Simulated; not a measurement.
Cf II, 97 electrons, occupied as [Rn] 5f10 7s1.

Method: scalar-relativistic Kohn-Sham, BLYP, spin-polarised, spherical densities, finite nucleus; open shells are filled with parallel spins first (spin-orbit coupling, left out, can overturn this in heavy ions); Fermi nuclear charge, rms radius 5.84 fm (estimated from 0.836 A^(1/3) + 0.57 fm); computed with a radial shooting solver on a logarithmic mesh with Libxc functionals.

Energy parts (eV):
part                       energy
total                  -895639.56
kinetic                1082657.10
electron-nucleus      -2293657.79
Hartree                 329813.27
exchange-correlation    -14452.14

Orbitals (lengths in bohr, moments of r in powers of bohr; r(90%) holds 90 % of the orbital's charge):
[
 {"orbital": "1s up", "occ.": "1", "eigenvalue (eV)": "-135503.0", "<1/r>": "138.0", "r(90%)": "0.0231"},
 {"orbital": "1s down", "occ.": "1", "eigenvalue (eV)": "-135503.0", "<1/r>": "138.0", "r(90%)": "0.0231"},
 {"orbital": "2s up", "occ.": "1", "eigenvalue (eV)": "-25976.15", "<1/r>": "32.58", "r(90%)": "0.0815"},
 {"orbital": "2s down", "occ.": "1", "eigenvalue (eV)": "-25976.13", "<1/r>": "32.58", "r(90%)": "0.0815"},
 {"orbital": "2p up", "occ.": "3", "eigenvalue (eV)": "-21076.61", "<1/r>": "26.21", "r(90%)": "0.0809"},
 {"orbital": "2p down", "occ.": "3", "eigenvalue (eV)": "-21076.59", "<1/r>": "26.21", "r(90%)": "0.0809"},
 {"orbital": "3s up", "occ.": "1", "eigenvalue (eV)": "-6693.905", "<1/r>": "11.93", "r(90%)": "0.198"},
 {"orbital": "3s down", "occ.": "1", "eigenvalue (eV)": "-6693.394", "<1/r>": "11.94", "r(90%)": "0.198"},
 {"orbital": "3p up", "occ.": "3", "eigenvalue (eV)": "-5353.409", "<1/r>": "10.17", "r(90%)": "0.210"},
 {"orbital": "3p down", "occ.": "3", "eigenvalue (eV)": "-5352.868", "<1/r>": "10.17", "r(90%)": "0.210"},
 {"orbital": "3d up", "occ.": "5", "eigenvalue (eV)": "-4299.342", "<1/r>": "9.355", "r(90%)": "0.198"},
 {"orbital": "3d down", "occ.": "5", "eigenvalue (eV)": "-4298.915", "<1/r>": "9.356", "r(90%)": "0.198"},
 {"orbital": "4s up", "occ.": "1", "eigenvalue (eV)": "-1770.618", "<1/r>": "5.229", "r(90%)": "0.413"},
 {"orbital": "4s down", "occ.": "1", "eigenvalue (eV)": "-1770.285", "<1/r>": "5.229", "r(90%)": "0.413"},
 {"orbital": "4p up", "occ.": "3", "eigenvalue (eV)": "-1333.749", "<1/r>": "4.520", "r(90%)": "0.453"},
 {"orbital": "4p down", "occ.": "3", "eigenvalue (eV)": "-1333.471", "<1/r>": "4.520", "r(90%)": "0.453"},
 {"orbital": "4d up", "occ.": "5", "eigenvalue (eV)": "-932.5387", "<1/r>": "4.080", "r(90%)": "0.479"},
 {"orbital": "4d down", "occ.": "5", "eigenvalue (eV)": "-932.2283", "<1/r>": "4.080", "r(90%)": "0.479"},
 {"orbital": "4f up", "occ.": "7", "eigenvalue (eV)": "-521.6589", "<1/r>": "3.741", "r(90%)": "0.485"},
 {"orbital": "4f down", "occ.": "7", "eigenvalue (eV)": "-521.1676", "<1/r>": "3.742", "r(90%)": "0.485"},
 {"orbital": "5s up", "occ.": "1", "eigenvalue (eV)": "-408.4226", "<1/r>": "2.407", "r(90%)": "0.831"},
 {"orbital": "5s down", "occ.": "1", "eigenvalue (eV)": "-406.8584", "<1/r>": "2.411", "r(90%)": "0.830"},
 {"orbital": "5p up", "occ.": "3", "eigenvalue (eV)": "-269.4223", "<1/r>": "2.053", "r(90%)": "0.948"},
 {"orbital": "5p down", "occ.": "3", "eigenvalue (eV)": "-267.4213", "<1/r>": "2.057", "r(90%)": "0.946"},
 {"orbital": "5d up", "occ.": "5", "eigenvalue (eV)": "-133.7929", "<1/r>": "1.720", "r(90%)": "1.12"},
 {"orbital": "5d down", "occ.": "5", "eigenvalue (eV)": "-131.4550", "<1/r>": "1.724", "r(90%)": "1.12"},
 {"orbital": "6s up", "occ.": "1", "eigenvalue (eV)": "-63.4332", "<1/r>": "1.020", "r(90%)": "1.85"},
 {"orbital": "6s down", "occ.": "1", "eigenvalue (eV)": "-61.3633", "<1/r>": "1.013", "r(90%)": "1.86"},
 {"orbital": "6p up", "occ.": "3", "eigenvalue (eV)": "-31.2491", "<1/r>": "0.7833", "r(90%)": "2.40"},
 {"orbital": "6p down", "occ.": "3", "eigenvalue (eV)": "-29.7297", "<1/r>": "0.7741", "r(90%)": "2.43"},
 {"orbital": "5f up", "occ.": "7", "eigenvalue (eV)": "-11.4176", "<1/r>": "1.141", "r(90%)": "1.92"},
 {"orbital": "7s up", "occ.": "1", "eigenvalue (eV)": "-9.6937", "<1/r>": "0.3514", "r(90%)": "5.11"},
 {"orbital": "5f down", "occ.": "3", "eigenvalue (eV)": "-9.1935", "<1/r>": "1.124", "r(90%)": "1.99"},
 {"orbital": "7s down", "occ.": "0", "eigenvalue (eV)": "-8.9983", "<1/r>": "0.3452", "r(90%)": "5.23"},
 {"orbital": "6d up", "occ.": "0", "eigenvalue (eV)": "-6.7630", "<1/r>": "0.4260", "r(90%)": "4.72"},
 {"orbital": "6d down", "occ.": "0", "eigenvalue (eV)": "-5.9721", "<1/r>": "0.4114", "r(90%)": "4.94"},
 {"orbital": "7p up", "occ.": "0", "eigenvalue (eV)": "-5.2993", "<1/r>": "0.2528", "r(90%)": "7.12"}
]

The highest occupied level is 5f down at -9.194 eV. The spin density at the nucleus is 268.6 e/bohr^3 (1s 0.8, 2s -2.0, 3s -16.1, 4s 15.3, 5s -57.0, 6s 45.8, 7s 281.7). The electron density at the nucleus is 1.15e+07 e/bohr^3 (large components only).

Cost: the run behind this needed 0.37 s (wall time) on one thread (processor not recorded).
